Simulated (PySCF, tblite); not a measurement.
Isomers of C6H9FN (doublet state), one GFN2-xTB conformer each. Single-point energies are computed at B3LYP/pcH-1 (PySCF, gas phase, no added dispersion term), electronic only. GFN2-xTB treats the open shell by occupation alone, and not every SCF solution was tested for stability.

```json
{"SMILES": "C[C@@H]1CC=C(F)[C@@H]1[NH]", "GFN2-xTB relative energy (kJ/mol)": "48.7"}
{"SMILES": "CC/N=C1/CC[C]1F", "GFN2-xTB relative energy (kJ/mol)": "0.0"}
{"SMILES": "[CH2]C[C@@H]1C=NC[C@@H]1F", "GFN2-xTB relative energy (kJ/mol)": "26.6"}
{"SMILES": "[H]/N=C1/[C@H](F)[CH]C[C@H]1C", "GFN2-xTB relative energy (kJ/mol)": "13.9"}
{"SMILES": "CC/N=C1/C[CH][C@H]1F", "GFN2-xTB relative energy (kJ/mol)": "77.3"}
{"SMILES": "[CH2]C[C@@](C)(C#N)CF", "GFN2-xTB relative energy (kJ/mol)": "90.9"}
```

Conformers: `[CH3:1][C@@H:2]1[CH2:3][CH:4]=[C:5]([F:6])[C@@H:7]1[NH:8]` (doublet state) with C5–C7–N8–H 24°, C1–C2–C3–C4 -95°, C2–C3–C4–C5 -15°, C4–C5–C7–N8 143°, C1–C2–C7–C5 97°; `[CH3:1][CH2:2]/[N:3]=[C:4]1/[CH2:5][CH2:6][C:7]1[F:8]` (doublet state) with C1–C2–N3–C4 128°; `[CH2:1][CH2:2][C@@H:3]1[CH:4]=[N:5][CH2:6][C@@H:7]1[F:8]` (doublet state) with H–C1–C2–C3 -35° and 150°, C1–C2–C3–C4 -71°; `[H]/[N:8]=[C:7]1\[C@H:2]([CH3:1])[CH2:3][CH:4][C@H:5]1[F:6]` (doublet state) with C1–C2–C3–C4 -145°, C2–C3–C4–C5 6°, C3–C4–C5–F6 -104°, C4–C5–C7–N8 152°; `[CH3:1][CH2:2]/[N:3]=[C:4]1/[CH2:5][CH:6][C@H:7]1[F:8]` (doublet state) with C1–C2–N3–C4 -129°, N3–C4–C5–C6 162°, C4–C5–C6–C7 11°, C5–C6–C7–F8 -130°, N3–C4–C7–C6 -161°; `[CH2:1][CH2:2][C@@:3]([CH3:4])([C:5]#[N:6])[CH2:7][F:8]` (doublet state) with H–C1–C2–C3 -70° and 105°, C1–C2–C3–C4 -58°, C2–C3–C7–F8 61°.

What does B3LYP/pcH-1 give for the same structures?

```csv
SMILES,B3LYP/pcH-1 E (Eh),B3LYP/pcH-1 (kJ/mol),GFN2-xTB (kJ/mol),point group
[H]/N=C1/[C@H](F)[CH]C[C@H]1C,-388.60118,0.0,13.9,C1
[CH2]C[C@@](C)(C#N)CF,-388.59841,7.3,90.9,C1
[CH2]C[C@@H]1C=NC[C@@H]1F,-388.58886,32.3,26.6,C1
CC/N=C1/CC[C]1F,-388.58648,38.6,0.0,C1
C[C@@H]1CC=C(F)[C@@H]1[NH],-388.58497,42.6,48.7,C1
CC/N=C1/C[CH][C@H]1F,-388.55959,109.2,77.3,C1
```

GFN2-xTB puts CC/N=C1/CC[C]1F lowest instead; measured from each level's own lowest isomer, the values differ by up to 83.6 kJ/mol ([CH2]C[C@@](C)(C#N)CF: 90.9 against 7.3). As drawn, the lowest has an N–H bond, which the highest lacks; the highest has a four-membered ring, which the lowest lacks. Neighbours under 21 kJ/mol apart ([H]/N=C1/[C@H](F)[CH]C[C@H]1C and [CH2]C[C@@](C)(C#N)CF; [CH2]C[C@@H]1C=NC[C@@H]1F and CC/N=C1/CC[C]1F; CC/N=C1/CC[C]1F and C[C@@H]1CC=C(F)[C@@H]1[NH]) can change places with a better method, another conformer or zero-point energy.

What happens when harmonic zero-point energies from GFN2-xTB frequencies are added?

```json
{"SMILES": "[H]/N=C1/[C@H](F)[CH]C[C@H]1C", "ZPE (kJ/mol)": "357.0", "electronic (kJ/mol)": "0.0", "with ZPE (kJ/mol)": "0.0"}
{"SMILES": "[CH2]C[C@@](C)(C#N)CF", "ZPE (kJ/mol)": "350.3", "electronic (kJ/mol)": "7.3", "with ZPE (kJ/mol)": "0.5"}
{"SMILES": "[CH2]C[C@@H]1C=NC[C@@H]1F", "ZPE (kJ/mol)": "354.7", "electronic (kJ/mol)": "32.3", "with ZPE (kJ/mol)": "30.0"}
{"SMILES": "CC/N=C1/CC[C]1F", "ZPE (kJ/mol)": "357.8", "electronic (kJ/mol)": "38.6", "with ZPE (kJ/mol)": "39.3"}
{"SMILES": "C[C@@H]1CC=C(F)[C@@H]1[NH]", "ZPE (kJ/mol)": "356.8", "electronic (kJ/mol)": "42.6", "with ZPE (kJ/mol)": "42.3"}
{"SMILES": "CC/N=C1/C[CH][C@H]1F", "ZPE (kJ/mol)": "353.0", "electronic (kJ/mol)": "109.2", "with ZPE (kJ/mol)": "105.2"}
```

The zero-point energies span 7.5 kJ/mol. The order is unchanged.

Wall time of the runs with 17 atoms in the input: PySCF (6 runs), 65 s to 3.1 min each. They ran on one thread of various AMD EPYC, Arm Neoverse and Intel Xeon processors. The hosts were shared with other jobs.
